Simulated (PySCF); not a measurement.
Molecule: SMILES C1C([SiH2]C#N)C1, C$_{4}$H$_{7}$NSi.

Atom-mapped SMILES (the numbers label the heavy atoms): `[N:1]#[C:2][SiH2:3][CH:4]1[CH2:5][CH2:6]1`. Hydrogens are named by the atom that carries them. Ha(C5), Ha(C6) are cis to Si3 on the ring; Hb(C5), Hb(C6) are trans to Si3 on the ring.

Spin–spin couplings on one PBE0-D3(BJ)/def2-SVP geometry, PySCF, gas phase, non-relativistic, equivalent pairs averaged (spin–dipole term only in couplings to heteroatoms); isotopes 29Si, 1H, 13C; basis pcJ-1.

**Question.** How do the couplings (Hz) change with the functional? Times are CPU seconds on shared hosts with different chips, so compare them loosely.

**Answer.** 
```tsv
functional	functions	1J(Si3,H(Si3))	1J(C5,Hb(C5))	1J(C5,Ha(C5))	1J(C4,H(C4))	1J(Si3,C4)	1J(C2,Si3)	1J(C5,C6)	core-s
LDA	236	-191.5	134.4	134.3	127.1	-53.8	-46.9	7.1	19
PBE	236	-211.3	158.2	158.7	147.9	-66.0	-54.6	13.4	29
KT2	236	-241.9	169.8	170.1	158.6	-59.6	-50.7	6.3	29
B3LYP	236	-236.0	171.9	172.3	159.7	-80.2	-66.9	17.9	44
PBE0	236	-221.0	162.7	163.0	151.7	-77.5	-65.9	16.9	42
B97-2	236	-230.5	155.7	156.1	144.2	-87.1	-78.3	16.1	42
BHandHLYP	236	-250.4	183.1	183.2	169.7	-95.8	-80.3	24.1	42
CAM-B3LYP	236	-232.9	169.0	169.1	156.8	-82.1	-67.3	18.1	56
``` Left out for a near triplet instability: HF/pcJ-1.

Hardware used for the timed runs behind this: one thread of Arm Neoverse V2 (where recorded). Some machines were shared with other jobs.
